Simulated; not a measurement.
Bk2+, 95 electrons, occupied as [Rn] 5f9.

All-electron calculation, scalar-relativistic Kohn-Sham, LDA (Slater exchange, Perdew-Wang correlation), spin-polarised, spherical densities, point nucleus; open shells are filled with parallel spins first (spin-orbit coupling, left out, can overturn this in heavy ions); hard spherical wall at 12 bohr. Program: a radial shooting solver on a logarithmic mesh with Libxc functionals.

Energy parts (eV):
total: -872430.27
kinetic: 1053453.86
electron-nucleus: -2233101.24
Hartree: 320946.84
exchange-correlation: -13729.73

Orbitals (lengths in bohr, moments of r in powers of bohr):
| orbital | occ. | eigenvalue (eV) | <r^2> |
|---|---|---|---|
| 1s down | 1 | -132289.2 | 0.0002240 |
| 1s up | 1 | -132289.2 | 0.0002240 |
| 2s up | 1 | -25259.98 | 0.003325 |
| 2s down | 1 | -25259.95 | 0.003325 |
| 2p up | 3 | -20548.39 | 0.003070 |
| 2p down | 3 | -20548.36 | 0.003070 |
| 3s up | 1 | -6494.210 | 0.02133 |
| 3s down | 1 | -6493.628 | 0.02133 |
| 3p up | 3 | -5204.159 | 0.02342 |
| 3p down | 3 | -5203.551 | 0.02342 |
| 3d up | 5 | -4181.741 | 0.01959 |
| 3d down | 5 | -4181.247 | 0.01959 |
| 4s up | 1 | -1713.945 | 0.09734 |
| 4s down | 1 | -1713.512 | 0.09734 |
| 4p up | 3 | -1293.887 | 0.1155 |
| 4p down | 3 | -1293.486 | 0.1155 |
| 4d up | 5 | -905.2104 | 0.1252 |
| 4d down | 5 | -904.7689 | 0.1251 |
| 4f up | 7 | -504.4458 | 0.1204 |
| 4f down | 7 | -503.8308 | 0.1203 |
| 5s up | 1 | -400.6120 | 0.4033 |
| 5s down | 1 | -398.7368 | 0.4021 |
| 5p up | 3 | -267.2612 | 0.5192 |
| 5p down | 3 | -264.9261 | 0.5174 |
| 5d up | 5 | -136.5586 | 0.7092 |
| 5d down | 5 | -133.8553 | 0.7073 |
| 6s up | 1 | -69.9941 | 1.957 |
| 6s down | 1 | -67.5220 | 1.985 |
| 6p up | 3 | -38.8665 | 3.113 |
| 6p down | 3 | -37.0589 | 3.208 |
| 5f up | 7 | -18.9080 | 1.808 |
| 5f down | 2 | -16.3400 | 1.948 |
| 7s up | 0 | -15.4898 | 11.89 |
| 7s down | 0 | -15.0532 | 12.31 |
| 6d up | 0 | -13.6867 | 7.951 |
| 6d down | 0 | -12.9312 | 8.525 |
| 7p up | 0 | -9.8603 | 20.43 |
| 7p down | 0 | -9.6126 | 21.22 |

The highest occupied level is 5f down at -16.340 eV. The density falls to 0.001 e/bohr^3 at r = 3.60 bohr. Spin moment in Bohr magnetons: 5. Summed over all electrons, <r^2> = 54.68 bohr^2, which gives a Langevin (diamagnetic) susceptibility term of -43.3 x 10^-6 cm^3/mol.

Run on one thread of a shared host, so times are rough (Intel(R) Xeon(R) Platinum 8488C): 0.43 s of CPU time, 0.47 s wall, 16 iterations on 2326 mesh points.
